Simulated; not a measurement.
The numbers below are computed, except where a source is named.
Task: The table gives one normalised radial function P(r) = r R(r) of Fr22+ in [Kr] 4d10 4f14 5s2 5p3 (r in bohr). Code: a radial shooting solver on a logarithmic mesh with Libxc functionals. Model: scalar-relativistic Kohn-Sham, LDA (Slater exchange, VWN5 correlation), spin-polarised, spherical densities, finite nucleus; open shells are filled with parallel spins first (spin-orbit coupling, left out, can overturn this in heavy ions); Fermi nuclear charge, rms radius 5.6951 fm.

r	P
0.001676	0.0002
0.0022	0.0004
0.002865	0.0007
0.003761	0.0015
0.004897	0.0030
0.006377	0.0059
0.00837	0.0120
0.0109	0.0236
0.01419	0.0455
0.01863	0.0874
0.02426	0.1594
0.03158	0.2778
0.04146	0.4625
0.05398	0.6989
0.07085	0.9512
0.09226	1.0862
0.1201	0.9400
0.1577	0.3566
0.2053	-0.5524
0.2674	-1.4287
0.3509	-1.8134
0.457	-1.5306
0.595	-0.8997
0.781	-0.3413
1.017	-0.0807
1.335	-0.0094
1.738	-0.0005
2.263	0.0000

Which n and l does it have? It may be an empty orbital.

Result: n = 4, l = 2: the number of nodes gives n - l - 1 = 1, the rise at small r (about r^(l+1), flatter next to the nucleus through relativity) gives l, and the extent must fit the shell. The curve is that of 4d down; the table hardly tells the two spins apart. 4d down: eigenvalue -1060.9 eV, 1 radial node at r = 0.176 bohr, <r> = 0.386 bohr, 90 % of the charge inside 0.571 bohr.

The calculation behind this took 0.28 s on one thread (processor not recorded).
